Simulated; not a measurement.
Np1.5+, configuration [Rn] 5f4.5 7p1 (fractional occupations, a model configuration).

All-electron calculation, scalar-relativistic Kohn-Sham, PBE, spin-unpolarised, spherical densities, point nucleus. Program: a radial shooting solver on a logarithmic mesh with Libxc functionals.

Energy parts (Ry):
| part | energy |
|---|---|
| total | -57533.5615 |
| kinetic | 68081.2704 |
| electron-nucleus | -145954.2434 |
| Hartree | 21301.3521 |
| exchange-correlation | -961.9406 |

Orbitals (lengths in bohr, moments of r in powers of bohr; <r^-3> diverges for s and p1/2):
orbital  occ.  eigenvalue (Ry)      <r>   <1/r>      <r^2>  <r^-3>
1s          2        -8763.967  0.01341   125.5  0.0002532       -
2s          2        -1646.039  0.05633   29.57   0.003780       -
2p          6        -1361.287  0.05269   24.49   0.003405   49790
3s          2        -417.6503   0.1454   10.88    0.02422       -
3p          6        -338.8680   0.1500   9.458    0.02611   12130
3d         10        -271.9524   0.1365   8.764    0.02176    1333
4s          2        -107.7070   0.3145   4.750     0.1116       -
4p          6        -82.00122   0.3394   4.163     0.1307    3206
4d         10        -56.61349   0.3520   3.760     0.1425   322.0
4f         14        -29.84583   0.3474   3.418     0.1411   72.26
5s          2        -24.64414   0.6527   2.148     0.4760       -
5p          6        -16.66348   0.7358   1.849     0.6075   766.8
5d         10         -8.38940   0.8630   1.534     0.8458   62.86
5f        4.5         -1.04912    1.409  0.9531      2.461   6.054
6s          2         -4.42558    1.441  0.9140      2.319       -
6p          6         -2.53283    1.778  0.7245      3.551   121.6
7p          1         -0.62868    4.663  0.2655      24.17   15.00

The highest occupied level is 7p at -8.554 eV. The density falls to 0.001 e/bohr^3 at r = 4.81 bohr.

Timing: the run behind this took 0.22 s of wall time on one thread (processor not recorded).
